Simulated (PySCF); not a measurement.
From one molecule to another.

First species: Ga(NHMe2)Et3, C₈H₂₂GaN.
SMILES: `C[CH2][Ga]([CH2]C)([CH2]C)<-[NH](C)C`

Second species: AsH₆PSi.
Bonds: P1–Si2, Si2–As3. Hydrogens: H4, H5 on P1; H6, H7 on Si2; H8, H9 on As3.

Levels: PBE0/def2-SVPD for HOMO energy, LUMO energy, HOMO–LUMO gap and static isotropic polarisability; TDDFT PBE0/def2-SVPD for lowest singlet excitation; TDA PBE0/def2-SVPD for lowest triplet excitation (Tamm–Dancoff). Geometries: PBE0-D3(BJ)/def2-SVP. Each species is one conformer at its optimised geometry, gas phase, non-relativistic unless stated. Electronic properties by PySCF.

The conformers computed, where there is a choice (atom-mapped SMILES and torsion angles):
- `[PH2:1][SiH2:2][AsH2:3]`: H–P1–Si2–As3 -169°, H–P1–Si2–As3 -75°, H–As3–Si2–P1 167°, H–As3–Si2–P1 75°

Values for the first species:

* HOMO energy: -6.22 eV
* LUMO energy: 0.03 eV
* HOMO–LUMO gap: 6.25 eV
* Lowest singlet excitation: 5.33 eV
* Lowest triplet excitation (Tamm–Dancoff): 5.27 eV
* Static isotropic polarisability: 138.1 au

**Question.** Estimate the same properties for the second species, and the change in each.

**Answer.** 
```tsv
property	first	second	second less first
HOMO energy	-6.22 eV	-7.55 eV	-1.33 eV
LUMO energy	0.03 eV	-0.30 eV	-0.33 eV
HOMO–LUMO gap	6.25 eV	7.25 eV	+1.00 eV
lowest singlet excitation	5.33 eV	6.17 eV	+0.84 eV
lowest triplet excitation (Tamm–Dancoff)	5.27 eV	5.30 eV	+0.03 eV
static isotropic polarisability	138.1 au	92.3 au	-45.8 au
```

On the first: S1 lies 0.92 eV below the HOMO–LUMO gap; its leading configuration is HOMO→LUMO, weight 0.96. The polarisability is 20.47 Å³ as a volume (1 au = 0.148185 Å³), or 1.28 au for each of the 108 electrons. Relativistic effects, spin–orbit coupling among them, are left out although an element past zinc is present.

On the second: In wavenumbers S1 is 49700 cm⁻¹ (1 eV = 8065.54 cm⁻¹). The vertical singlet–triplet gap S1 − T1 is 0.87 eV (TDDFT singlet less Tamm–Dancoff triplet; S1: HOMO→LUMO+1, weight 0.39, beside HOMO→LUMO, weight 0.36; T1: HOMO→LUMO, weight 0.70). Relativistic effects, spin–orbit coupling among them, are left out although an element past zinc is present.

Cost: of two timed runs behind this (TDDFT PBE0/def2-SVPD; inputs of 9 to 32 atoms), the shorter took 38 s of wall time and the longer 86 s, on 1 to 2 threads of AMD EPYC 9R45 (where recorded). Some hosts were shared with other jobs.
